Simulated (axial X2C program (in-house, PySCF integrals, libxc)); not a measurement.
The numbers below are computed, except where a source is named.
**SPaS: input and output of an open-shell CI run**

Program: an in-house all-electron X2C program for linear molecules (integrals from PySCF).

Input and command:
```json
{"zs": [16, 91, 16], "q": 0, "bas": ["dyall-v2z", "dyall-v2z", "dyall-v2z"], "r0": 2.15, "metal": 1, "shells": [[3, [2, 3], 0], [0, [0], 1], [3, [1], 0]], "fix": 0, "emax": 3.5, "nroots": 6}
```
```bash
python soci.py task.json out
```

Keys: zs atomic numbers; q charge; bas basis sets; r0 starting distance in Å; metal index of the metal atom; shells open shells as [l, |m| values, electrons]; fix electron count of the first shell held; emax energy window in eV; nroots roots for each Ω.

Output at S–Pa–S held linear, both bonds 2.341 Å:

```
average of configuration f(δφ)0 s1 f(π)0
basis functions 254  fitting functions 1331
iter      average energy  largest gradient
   1     -28030.036844425   2.48e+01
   2     -28031.445321056   3.36e-01
   3     -28031.462595889   2.24e-01
   4     -28031.462924875   2.63e-02
   5     -28031.463790103   3.92e-02
   6     -28031.463842543   3.75e-03
   7     -28031.463869580   9.94e-03
   8     -28031.463886208   2.60e-03
   9     -28031.463887888   7.51e-04
  10     -28031.463888294   2.82e-04
  11     -28031.463888317   1.15e-04
  12     -28031.463888321   1.60e-05
converged
CI levels
2*Omega        energy/Eh    cm-1   g(par)  dipole/D  leading shell counts
    1    -28031.46388832        0   2.001    0.000  {'0 1 0': 1.0}
    5    -28031.40014153    13991   4.203   -0.000  {'1 0 0': 1.0}
    3    -28031.39490000    15141   2.217   -0.000  {'1 0 0': 1.0}
    7    -28031.38306441    17739   8.002   -0.000  {'1 0 0': 1.0}
    5    -28031.37888524    18656   5.797   -0.000  {'1 0 0': 1.0}
    3    -28031.36739618    21178   3.789    0.000  {'0 0 1': 1.0}
    1    -28031.36508066    21686   0.893    0.000  {'0 0 1': 1.0}
```

Dipoles in the output refer to the first atom as origin.

There is no dynamic correlation: spin–orbit spacings and, for f shells, spacings inside one term are the most reliable numbers, splittings between terms come out too wide, and energies between configurations are not reliable, so the lowest level need not be the ground state of the molecule. At most 6 roots were kept for each Ω > 0 (twice that for Ω = 0) within 3.5 eV of the lowest, so higher up levels can be missing between those listed; levels with Ω > 0 are doubly degenerate and listed once, Ω = 0 levels singly. States that fill the shells left empty in the average are placed too high. The molecule was held linear; bending was not examined.

Timing: the run behind this (3 atoms in its input) took 3.2 s of wall time on one thread of Intel Xeon Platinum 8375C (Ice Lake). The host was shared, so the time is rough.
